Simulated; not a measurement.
`F[SiH]1[CH2][AlH]1` + H₂O → `O[SiH]1[CH2][AlH]1` + H–F at 298.15 K and 1 bar (formal hydrolysis of the Si–F bond).

Isolated molecules relaxed with PBE0-D4/def2-TZVP; ΔE leaves out vibrations. CCSD(T)/CBS adds triple-zeta CCSD(T) − MP2 to the extrapolated MP2 energy (def2 sets, frozen cores). This one scheme is used for every species. Each species was taken in one conformer, which may not be the lowest.

```
             species  CCSD(T)/CBS energy (Eh)  H − E (kJ/mol)  S (J/(mol·K))
`F[SiH]1[CH2][AlH]1`               -671.34781           130.9          316.9
                 H₂O                -76.37941            66.4          188.7
`O[SiH]1[CH2][AlH]1`               -647.31415           161.7          343.8
                 H–F               -100.39570            33.5          173.6
```

H − E and S are ideal-gas, rigid-rotor, harmonic terms from PBE0-D4/def2-TZVP, for one conformer and one mirror image of each species. 1 Eh = 2625.50 kJ/mol, R = 8.31446 J/(mol·K).

**Question.** By hand: ΔE, ΔH, ΔS and ΔG.

**Answer.** ΔE = (-647.31415) + (-100.39570) − (-671.34781) − (-76.37941) = 0.01737 Eh = 45.6 kJ/mol. Δ(H − E) = 161.7 + 33.5 − 130.9 − 66.4 = -2.1, so ΔH = 43.5 kJ/mol. ΔS = 343.8 + 173.6 − 316.9 − 188.7 = 11.8 J/(mol·K). ΔG = 43.5 − 298.15 × (11.8)/1000 = 40.0 kJ/mol.

**Question.** By hand: the equilibrium constant, and the temperature at which ΔG would vanish if ΔH and ΔS stayed fixed.

**Answer.** log₁₀ K = −ΔG/(RT ln 10) = -7.0. ΔG = 0 at ΔH/ΔS = 3686 K, far beyond where these terms or the molecules hold.

The number of gas molecules stays the same, so ΔS is small and ΔH decides. A doubt of 5 kJ/mol in ΔE shifts log₁₀ K by 0.9 here. Other conformers and mirror images would add mixing entropy, several J/(mol·K) or more a flexible species. Modes under 60 cm⁻¹, often nearly free rotors, make the harmonic entropy too high. These are equilibria of isolated gas molecules and say nothing of rates. Largest T1 diagnostic: 0.013 (customary marks: 0.02 for closed shells, 0.045 for open ones).

Wall times of runs on species here (2 to 9 atoms): PBE0-D4/def2-TZVP relaxation (4 runs), 0.76 to 83 s each; PBE0-D4/def2-TZVP vibrational analysis (4 runs), 0.8 s to 1.7 min each. They ran on 2 threads of Arm Neoverse V2 or Intel Xeon Platinum 8488C (where recorded). Some hosts were shared with other jobs. The program was a development build.
